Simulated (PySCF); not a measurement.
**A parent and its derivatives**

Computed, not measured: TDDFT B3LYP/def2-SVPD, vertical, gas phase, core orbitals frozen in the response in PySCF 2.14.0, density-fitted response routines. Geometries: GFN2-xTB; one conformer of each isolated species. Triplets are in the Tamm–Dancoff approximation. 'Strongest' means the level of largest summed f among the lowest 8 singlets; it needn't be the same kind of state in each.

Parent: `FC(F)(F)CC#P`, with lowest singlet excitation energy 4.38 eV, mean static polarisability 62.6 au, LUMO energy -1.78 eV, S1–T1 gap 1.01 eV, energy of the strongest computed level 7.50 eV. Its spectrum: 4.38 eV (f 0.000); 4.69 eV (f 0.001); 4.73 eV (f 0.000); 7.10 eV (f 0.015); 7.17 eV (f 0.087).

Question: How do these changes move the values? CH2CF3 replaced by SiMe3 (`C[Si](C)(C)C#P`); CH2CF3 replaced by CH(CH3)OCH3 (`CO[C@H](C)C#P`); CH2CF3 replaced by iBu (`CC(C)CC#P`).

Answer: 

| change | SMILES | Δ S1 (eV) | Δ α (au) | Δ LUMO (eV) | Δ S1−T1 (eV) | Δ strongest (eV) |
| --- | --- | --- | --- | --- | --- | --- |
| CH2CF3 replaced by SiMe3 | C[Si](C)(C)C#P | -0.20 | +38.8 | +0.16 | -0.03 | -1.35 |
| CH2CF3 replaced by CH(CH3)OCH3 | CO[C@H](C)C#P | -0.12 | +16.6 | +0.22 | -0.11 | -0.67 |
| CH2CF3 replaced by iBu | CC(C)CC#P | +0.01 | +24.0 | +0.66 | 0.00 | -0.42 |

S1 falls most with CH2CF3 replaced by SiMe3 (-0.20 eV), and none raises it by more than 0.03 eV. S1 is simply the lowest singlet of each species and needn't be the same kind of state throughout.

Run times: 4 timed runs behind this (TDDFT B3LYP/def2-SVPD; inputs of 9 to 15 atoms) took 23 to 69 s of wall time each, on one thread of Arm Neoverse V1 (where recorded). Some hosts were shared, so the times are rough.
